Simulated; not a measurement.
The californium ion Cf40+, configuration [Kr] 4d10 4f12.

Calculated with a radial shooting solver on a logarithmic mesh with Libxc functionals: Dirac Kohn-Sham, PBEsol, spin-unpolarised, spherical densities, point nucleus; open shells fill j = l - 1/2 first.

Energy parts (hartree):
total: -32234.8346
kinetic: 41354.7111
electron-nucleus: -81675.9776
Hartree: 8559.5253
exchange-correlation: -473.0934

Orbitals (lengths in bohr, moments of r in powers of bohr; r(90%) holds 90 % of the orbital's charge):
\begin{tabular}{lrrrrr}
orbital & occ. & eigenvalue (hartree) & r(90%) & <r^4> & small-component weight \\ \hline
1s1/2 & 2 & -5030.947 & 0.0231 & 1.381e-07 & 1.49e-01 \\
2s1/2 & 2 & -1006.150 & 0.0812 & 0.00001810 & 3.55e-02 \\
2p1/2 & 2 & -973.7084 & 0.0700 & 0.00001016 & 3.56e-02 \\
2p3/2 & 4 & -779.8051 & 0.0847 & 0.00002152 & 2.92e-02 \\
3s1/2 & 2 & -297.6294 & 0.197 & 0.0006371 & 1.23e-02 \\
3p1/2 & 2 & -283.0125 & 0.189 & 0.0005338 & 1.23e-02 \\
3p3/2 & 4 & -237.3294 & 0.216 & 0.0009166 & 1.04e-02 \\
3d3/2 & 4 & -215.0383 & 0.192 & 0.0005676 & 1.03e-02 \\
3d5/2 & 6 & -206.1100 & 0.200 & 0.0006593 & 9.86e-03 \\
4s1/2 & 2 & -114.5640 & 0.405 & 0.01168 & 4.76e-03 \\
4p1/2 & 2 & -107.8654 & 0.405 & 0.01156 & 4.66e-03 \\
4p3/2 & 4 & -94.95803 & 0.453 & 0.01810 & 3.98e-03 \\
4d3/2 & 4 & -84.58118 & 0.450 & 0.01740 & 3.78e-03 \\
4d5/2 & 6 & -82.19148 & 0.463 & 0.01950 & 3.63e-03 \\
4f5/2 & 6 & -68.73032 & 0.444 & 0.01600 & 3.31e-03 \\
4f7/2 & 6 & -68.03929 & 0.450 & 0.01683 & 3.25e-03 \\
\end{tabular}

The highest occupied level is 4f7/2 at -1851.4 eV. For comparison, the ionisation energy in NIST's Atomic Spectra Database is 1790 eV (theoretical). In exact Kohn-Sham theory the highest level is minus the ionisation energy, but local and semilocal functionals leave it too shallow, through self-interaction and a potential that decays too fast; potentials with the right tail come closer.

Run on one thread of a shared host, so times are rough (Arm Neoverse V2): 0.12 s of CPU time, 0.12 s wall, 14 iterations on 2476 mesh points.

Beside tabulated values, note that spin-unpolarised runs miss the spin-polarisation part of the exchange energy of open shells.
